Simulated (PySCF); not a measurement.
A mixed set of molecules. Computed, not measured: TDDFT wB97X-D/def2-SVPD, vertical, gas phase, core orbitals frozen in the response (PySCF 2.14.0, density-fitted response routines). Geometries: GFN2-xTB; one conformer of each isolated species. Triplets are in the Tamm–Dancoff approximation. 'Strongest' means the level of largest summed f among the lowest 8 singlets; it needn't be the same kind of state in each.

Question: Rank by computed lowest singlet excitation energy, lowest first.
A. `C=C[C@H]1CC12CC2`
B. `C=C[C@@H]1CC=C1C`
C. `c1c(c(ccc1)OC)F`
D. `[Si@H](P)(F)[Si](F)(F)F`
E. `COc1ccc(F)cc1`
F. `c1ccc(P=C=O)cn1`
G. `C=CC(=C)/C=C\C`
H. `C/C(F)=C(\F)C(=O)Cl`

Answer: F (2.54 eV), H (4.57 eV), E (5.06 eV), C (5.29 eV), G (5.47 eV), D (6.00 eV), B (6.76 eV), A (6.91 eV).

```csv
SMILES,S1 (eV),f (strongest),HOMO (eV),f (S1),α (au),S1 mainly
O=C=Pc1cccnc1,2.54,0.25,-8.31,0.001,103.5,H→L (95%)
C/C(F)=C(\F)C(=O)Cl,4.57,0.41,-10.01,0.000,71.1,H-1→L (92%)
COc1ccc(F)cc1,5.06,0.67,-8.23,0.050,84.8,H→L (86%)
COc1ccccc1F,5.29,0.58,-8.38,0.030,85.2,H→L (76%)
C=CC(=C)/C=C\C,5.47,0.30,-8.34,0.299,87.4,H→L (82%)
F[Si@H](P)[Si](F)(F)F,6.00,0.14,-10.24,0.035,75.6,H→L (72%)
C=C[C@@H]1CC=C1C,6.76,0.26,-8.72,0.201,81.9,H→L (94%)
C=C[C@H]1CC12CC2,6.91,0.59,-8.67,0.587,81.6,H→L (94%)
```

H and L stand for HOMO and LUMO.

Mean S1 by what the SMILES shows (count): a double or triple bond but no aromatic ring 5.93 eV (4); an aromatic ring 4.30 eV (3).

Cost: 8 timed runs behind this (TDDFT wB97X-D/def2-SVPD; inputs of 10 to 17 atoms) took 33 s to 1.9 min of wall time each (median 58 s), on one thread of various Arm Neoverse and Intel Xeon processors (where recorded). Some hosts were shared with other jobs.
